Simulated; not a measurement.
All-electron atom: Fm II in [Rn] 5f11 6d2 (not the ground configuration).

Method: Dirac Kohn-Sham, BLYP, spin-unpolarised, spherical densities, finite nucleus; open shells fill j = l - 1/2 first; Fermi nuclear charge, rms radius 5.89 fm (estimated from 0.836 A^(1/3) + 0.57 fm); computed with a radial shooting solver on a logarithmic mesh with Libxc functionals.

Energy parts (eV):
part                       energy
total                  -949190.98
kinetic                1221642.71
electron-nucleus      -2504439.14
Hartree                 348896.92
exchange-correlation    -15291.47

Orbitals (lengths in bohr, moments of r in powers of bohr; r(max) is where P^2 peaks):
| orbital | occ. | eigenvalue (eV) | r(max) |
|---|---|---|---|
| 1s1/2 | 2 | -142157.9 | 0.006922 |
| 2s1/2 | 2 | -27438.46 | 0.04254 |
| 2p1/2 | 2 | -26579.60 | 0.02951 |
| 2p3/2 | 4 | -20732.17 | 0.03955 |
| 3s1/2 | 2 | -7111.834 | 0.1207 |
| 3p1/2 | 2 | -6709.125 | 0.1110 |
| 3p3/2 | 4 | -5332.706 | 0.1307 |
| 3d3/2 | 4 | -4697.202 | 0.09982 |
| 3d5/2 | 6 | -4432.708 | 0.1049 |
| 4s1/2 | 2 | -1902.467 | 0.2676 |
| 4p1/2 | 2 | -1714.269 | 0.2626 |
| 4p3/2 | 4 | -1340.612 | 0.2999 |
| 4d3/2 | 4 | -1042.967 | 0.2864 |
| 4d5/2 | 6 | -976.6289 | 0.2967 |
| 4f5/2 | 6 | -584.3740 | 0.2475 |
| 4f7/2 | 8 | -565.9484 | 0.2519 |
| 5s1/2 | 2 | -444.1157 | 0.5442 |
| 5p1/2 | 2 | -366.1322 | 0.5549 |
| 5p3/2 | 4 | -269.1704 | 0.6290 |
| 5d3/2 | 4 | -154.8059 | 0.6654 |
| 5d5/2 | 6 | -140.4307 | 0.6886 |
| 5f5/2 | 6 | -15.4889 | 0.8131 |
| 5f7/2 | 5 | -13.4361 | 0.8302 |
| 6s1/2 | 2 | -68.4759 | 1.138 |
| 6p1/2 | 2 | -45.0326 | 1.230 |
| 6p3/2 | 4 | -29.8482 | 1.447 |
| 6d3/2 | 2 | -7.1452 | 2.075 |
| 6d5/2 | 0 | -6.4595 | 2.233 |

The highest occupied level is 6d3/2 at -7.145 eV. The electron density at the nucleus is 1.218e+07 e/bohr^3.

Run time: the run behind this took 0.29 s of wall time on one thread (processor not recorded).
